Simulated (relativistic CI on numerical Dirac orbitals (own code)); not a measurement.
## One change at a time: Fr18+

Base calculation: Dirac-Coulomb-Breit CI, KLI orbitals optimised for each configuration, model QED, unscaled Slater integrals.

CI space (outside the closed core [Kr] 4d10): 4f14.5s2.5p6.5d, 4f14.5s2.5p6.5f, 4f14.5s2.5p5.5d2, 4f14.5s2.5p6.6s, 4f14.5s2.5p6.5g, 4f14.5s.5p6.5d2, 4f14.5s2.5p6.6p, 4f14.5s2.5p5.5d.5f, 4f14.5s2.5p6.6d, 4f14.5s2.5p5.5d.5g, 4f14.5s.5p6.5d.5f, 4f14.5s2.5p5.5d.6s, 4f14.5s2.5p6.7s, 4f14.5s2.5p6.6f, 4f14.5s2.5p6.7p, 4f14.5s.5p6.5d.5g, 4f14.5s2.5p5.5d.6p, 4f13.5s2.5p6.5d2, 4f14.5s2.5p6.7d, 4f14.5s2.5p6.8s, 4f14.5p6.5d3, 4f14.5p5.5d4, 4f14.5p6.5d.5f2, 4f14.5p6.5f3, 4f14.5p5.5d2.5f2, 4f14.5p6.5f2.6s, 4f14.5p6.5f2.5g, 4f14.5p6.5f2.6p. Double excitations out of closed p, d and f shells are left out; levels of such configurations are missing from the list, as are those of other unlisted configurations, and high levels can miss mixing partners. These lack a partner that the ground configuration has and come out too high: 4f14.5s2.5p5.5d.5f, 4f14.5s2.5p5.5d.5g, 4f14.5s2.5p5.5d.6s, 4f14.5s2.5p5.5d.6p, 4f13.5s2.5p6.5d2.

The lowest level and the first level of each name with at least 55 % of one term (blank where a level has no safe partner in the second run):

```tsv
Level	Base (cm⁻¹)	Shift (cm⁻¹)
4f14.5s2.5p6.5d 2D_3/2	0	0
4f14.5s2.5p6.5d 2D_5/2	56317	-31
4f14.5s2.5p5.5d2 4D°_1/2	652919	-478
4f14.5s2.5p5.5d2 4G°_9/2	713616	-455
4f14.5s2.5p6.6s 2S_1/2	744527	-471
4f14.5s2.5p5.5d2 2P°_1/2	805016	-470
4f14.5s2.5p5.5d2 2P°_3/2	850488	-522
4f14.5s2.5p6.5f 2F°_7/2	916439	-596
4f14.5s2.5p6.5f 2F°_5/2	919446	-561
4f14.5s2.5p6.6p 2P°_1/2	939867	-424
4f14.5s2.5p6.6p 2P°_3/2	1063883	-238
4f14.5s2.5p6.6d 2D_3/2	1363845	-37
4f14.5s2.5p6.6d 2D_5/2	1388253	+2
4f14.5s2.5p5.5d.6s 4P°_1/2	1397481	-373
```

At this charge energies of transitions that change n are usually good to better than 1 %, and those within a shell (Δn = 0) to a few per cent.

(1) One thing was changed in a second run, which moved the levels as shown. Which?
A. one mean potential for all configurations
B. configuration mixing switched off
C. QED terms removed
D. non-relativistic limit
E. Breit term removed

## Answers

(1) A. One mean potential for all configurations. One potential for all configurations removes the relaxation of the orbitals, which moves whole configurations and changes the integrals a little.

LS names give the leading component of a level, which can be under half, so a name can repeat, a term be missing and a line seem to break the LS rules.

Of two timed runs behind this, the shorter took 5 s of wall time and the longer 6.4 s, on one thread of Intel Xeon 6975P-C (Granite Rapids). The hosts were shared, so the times are rough.
